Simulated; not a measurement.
All-electron atom: the bismuth ion Bi5+ in [Xe] 4f14 5d(3/2: 4, 5/2: 5) 6p(1/2: 1, 3/2: 0) (not the ground configuration). Method: Dirac Kohn-Sham, PBE, spin-unpolarised, spherical densities, finite nucleus; Fermi nuclear charge, rms radius 5.5211 fm; computed with a radial shooting solver on a logarithmic mesh with Libxc functionals.

Radial electron density D(r) = 4 pi r^2 rho(r):

r (bohr),D(r) (e/bohr)
0.001274,19.00
0.001713,28.33
0.002303,41.15
0.003097,57.79
0.004164,77.56
0.005643,98.60
0.007587,115.2
0.0102,122.5
0.01371,118.5
0.01844,109.7
0.02479,111.6
0.03333,132.9
0.04517,155.2
0.06073,146.5
0.08165,124.8
0.1098,136.5
0.1476,144.8
0.1984,102.2
0.2668,86.67
0.3616,99.30
0.4861,64.81
0.6535,32.89
0.8787,25.17
1.181,15.32
1.588,5.692
2.135,1.535
2.894,0.2982
3.891,0.02880
5.231,0.0007269

D(r) has 4 maxima, at r = 0.0105, 0.0485, 0.135, 0.345 bohr, and minima at 0.0210, 0.0864, 0.246 bohr, inside which lie 2.04, 11.00, 30.14 electrons.

The run behind this took 0.15 s on one thread (processor not recorded).
